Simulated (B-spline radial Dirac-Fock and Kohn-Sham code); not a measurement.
# Magnetic form factor of the 3d shell of Fm⁷⁴⁺

System: the Fm⁷⁴⁺ ion, configuration [Ar] 3d8.

Method: relativistic Hartree-Fock (Dirac-Fock) wave functions, averaged over the configuration. Computed with an atomic code on a B-spline grid. ⟨j_K⟩ is the integral of the 3d radial density with the spherical Bessel function j_K(4πsr), s = sin θ/λ.

```tsv
s (Å⁻¹)	⟨j0⟩	⟨j2⟩	⟨j4⟩
0	1.0000	0.0000	0.0000
0.05	0.9997	0.0001	0.0000
0.1	0.9988	0.0005	0.0000
0.15	0.9973	0.0011	0.0000
0.2	0.9952	0.0019	0.0000
0.25	0.9925	0.0030	0.0000
0.3	0.9892	0.0043	0.0000
0.35	0.9853	0.0059	0.0000
0.4	0.9808	0.0076	0.0000
0.45	0.9758	0.0096	0.0000
0.5	0.9702	0.0118	0.0001
0.6	0.9574	0.0169	0.0001
0.7	0.9424	0.0227	0.0002
0.8	0.9255	0.0293	0.0004
0.9	0.9066	0.0366	0.0006
1	0.8860	0.0444	0.0009
1.1	0.8638	0.0528	0.0012
1.2	0.8401	0.0616	0.0017
1.4	0.7889	0.0802	0.0031
1.6	0.7336	0.0995	0.0050
```

Radial moments of the shell: ⟨r²⟩ = 0.01642, ⟨r⁴⟩ = 0.0004543, ⟨r⁶⟩ = 1.900e-05 in powers of bohr.
